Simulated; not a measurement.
Born–Oppenheimer molecular dynamics of BClH₆N₂ (10 atoms, charge 0, multiplicity 1). It starts at the highest image of a converged band. Of that band: The profile has 2 maxima (images 3, 5) with wells between them (image 4): this band takes more than one step, which may be the mechanism or a detour left from its start path. A structure lower than the first end lies on the path between it and the top, so the climb from that side starts below the end, which may itself be a saddle point or a shallow side well. Neighbouring images differ by up to 1.9 eV, so the band resolves the path poorly. A vibrational analysis at the climbing image gives one clearly imaginary mode, 712i cm⁻¹: a first-order saddle point.

Computed with an electronic-structure code, RKS BLYP-D4/def2-SVPD.

```
ensemble                      : NVE (velocity Verlet)
time step                     : 0.5 fs
steps asked                   : 200
starting velocities drawn for : 100 K
seed                          : 8342
```

First frame:

```xyz
10
Properties=species:S:1:pos:R:3
B -0.033 0.230 -0.116
H 0.132 -0.170 1.253
N 1.245 0.019 -0.694
H 1.376 0.169 -1.693
H 2.109 0.102 -0.164
N -1.289 -0.104 -0.680
H -2.156 0.359 -0.424
H -1.378 -0.818 -1.399
Cl -0.391 2.385 0.785
H 0.000 0.728 1.303
```

Task: How far do the bonds stretch over the last three quarters of this one trajectory? (Pairs bonded in most of those frames.)

Result: 
```json
{"bond": "B1–H2", "mean (Å)": "1.225", "spread (Å)": "0.025", "shortest": "1.18", "longest": "1.27"}
{"bond": "B1–N3", "mean (Å)": "1.431", "spread (Å)": "0.014", "shortest": "1.41", "longest": "1.45"}
{"bond": "B1–N6", "mean (Å)": "1.436", "spread (Å)": "0.018", "shortest": "1.41", "longest": "1.47"}
{"bond": "N3–H4", "mean (Å)": "1.021", "spread (Å)": "0.012", "shortest": "1.00", "longest": "1.04"}
{"bond": "N3–H5", "mean (Å)": "1.017", "spread (Å)": "0.007", "shortest": "1.00", "longest": "1.03"}
{"bond": "N6–H7", "mean (Å)": "1.018", "spread (Å)": "0.007", "shortest": "1.01", "longest": "1.03"}
{"bond": "N6–H8", "mean (Å)": "1.022", "spread (Å)": "0.005", "shortest": "1.01", "longest": "1.03"}
{"bond": "Cl9–H10", "mean (Å)": "1.319", "spread (Å)": "0.061", "shortest": "1.22", "longest": "1.42"}
```

Mean temperature of the second half: 1094 K. The conserved energy stayed within 0.13 meV per atom of its start (net change 0.056 meV per atom), so the integration is sound. The kinetic energy rose, since the run started high on the potential surface and went downhill. It ends in pieces (BH5N2 + ClH), so much of that is their flight and rotation, not heat. A run of 0.1 ps of so small a system gives no equilibrium averages. The orbitals stay closed-shell, which can raise the energy where a bond breaks towards radicals; this wasn't checked here.

Time of the run: 3.7 min on 4 threads of Arm Neoverse V2, on a shared host, peak memory 0.17 GiB.
